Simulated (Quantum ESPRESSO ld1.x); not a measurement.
The numbers below are computed, except where a source is named.
Input file for ld1.x (Quantum ESPRESSO 7.5):

```
 &input
    zed=97.0,
    iswitch=1,
    rel=0,
    dft='PBESOL',
    config='[Hg] 5f2 6p2 7s0 6d0 7p0',
    verbosity='high',
    prefix='ld1',
    max_out_wfc=37,
    file_charge='ld1.rho',
 /
```

Command: `OMP_NUM_THREADS=1 ld1.x < ld1.in > ld1.out`

Output (excerpt):

```
     Program LD1 v.7.5 starts

     --------------------------- All-electron run ----------------------------

     atomic number is 97.00
     dft =PBESOL   lsd =0 sic =0 latt =0  beta=0.20 tr2=1.0E-14
     Exchange-correlation= PBESOL
                           (   1   4  10   8   0   0   0)
     mesh =2023 r(mesh) =  99.61264 a.u. xmin = -7.00 dx = 0.00800
     1 Ry =  13.60569312 eV

     n l     nl                  e(Ry)          e(Ha)          e(eV)
     1 0     1S 1( 2.00)   -8257.222783051   -4128.611391525-112345.2392344
     2 0     2S 1( 2.00)   -1462.265612658    -731.132806329 -19895.1371901
     2 1     2P 1( 6.00)   -1417.964986852    -708.982493426 -19292.3964703
     3 0     3S 1( 2.00)    -388.072655845    -194.036327922  -5279.9974649
     3 1     3P 1( 6.00)    -366.141690566    -183.070845283  -4981.6114814
     4 0     4S 1( 2.00)    -113.370162417     -56.685081209  -1542.4796392
     4 1     4P 1( 6.00)    -103.050858818     -51.525429409  -1402.0783611
     3 2     3D 1(10.00)    -325.125988482    -162.562994241  -4423.5644256
     5 0     5S 1( 2.00)     -37.736930196     -18.868465098   -513.4370917
     5 1     5P 1( 6.00)     -33.519066645     -16.759533323   -456.0501345
     4 2     4D 1(10.00)     -83.752056609     -41.876028304  -1139.5047806
     6 0     6S 1( 2.00)     -16.580861488      -8.290430744   -225.5941131
     5 2     5D 1(10.00)     -25.988776202     -12.994388101   -353.5953137
     4 3     4F 1(14.00)     -56.882444040     -28.441222020   -773.9250777
     5 3     5F 1( 2.00)     -16.751913610      -8.375956805   -227.9213958
     6 1     6P 1( 2.00)     -14.967461311      -7.483730656   -203.6426854
     7 0     7S 1( 0.00)      -9.387993337      -4.693996668   -127.7301564
     6 2     6D 1( 0.00)     -12.187539188      -6.093769594   -165.8199181
     7 1     7P 1( 0.00)      -8.641067598      -4.320533799   -117.5677140

     final scf error:  9.2E-15 reached in  22 iterations

     Etot =  -58102.526005 Ry,  -29051.263003 Ha, -790525.138497 eV

     Ekin =   58091.423695 Ry,   29045.711847 Ha,  790374.083868 eV
     Encl = -136388.184163 Ry,  -68194.092081 Ha,-1855655.779320 eV
     Eh   =   21113.516368 Ry,   10556.758184 Ha,  287264.024454 eV
     Exc  =    -919.281905 Ry,    -459.640953 Ha,  -12507.467499 eV
```

Run on one thread of a shared host, so times are rough (Intel(R) Xeon(R) Processor @ 2.60GHz): 0.29 s of CPU time, 0.89 s wall, 22 iterations on 2023 mesh points.
